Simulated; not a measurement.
Reactions of FGeH$_{3}$S, SMILES `[F][GeH2][SH]`.

Gas-phase electronic energies from the program, PBE0-D4/def2-TZVP geometries. CCSD(T)/CBS is the MP2 limit (def2-TZVPP, def2-QZVPP) plus CCSD(T) − MP2 in def2-TZVPP, frozen cores. This one scheme is used for every species. def2 core potentials past Kr. For Ge, Sn outer-core shells are correlated without core-valence functions, which leaves a few kJ/mol of doubt a bond. Scalar relativity is left out up to krypton. One conformer a species, not always the lowest.

(1) Order these by ΔE at CCSD(T)/CBS, lowest first. (An estimate is asked.)
A. `[F][GeH2][SH]` + CH₃OH → `C[O][GeH2][SH]` + H–F
B. `[F][GeH2][SH]` + `O[SiH2]N[SiH](O)F` → `[SH][GeH3]` + `O[Si@@H](F)N[Si@@H](O)F`
C. `[F][GeH2][SH]` + `C[SiH2][GeH2][PH2]` → `[PH2][GeH2][SH]` + `C[SiH2][GeH2][F]`
D. `[F][GeH2][SH]` + `C=C[CH2][SnH2][F]` → `C=C[CH2][GeH2][F]` + `[F][SnH2][SH]`

Largest T1 diagnostic: 0.013, for `[F][SnH2][SH]`.

## Answers

(1) B (-1.09 eV), D (-0.19 eV), C (+0.12 eV), A (+0.22 eV).

Wall-clock times of runs on species here: PBE0-D4/def2-TZVP vibrational analysis (9 runs), 1.2 s to 3.7 min each. They ran on 2 to 4 threads of various AMD EPYC and Arm Neoverse processors (where recorded). Some shared hosts; development build.
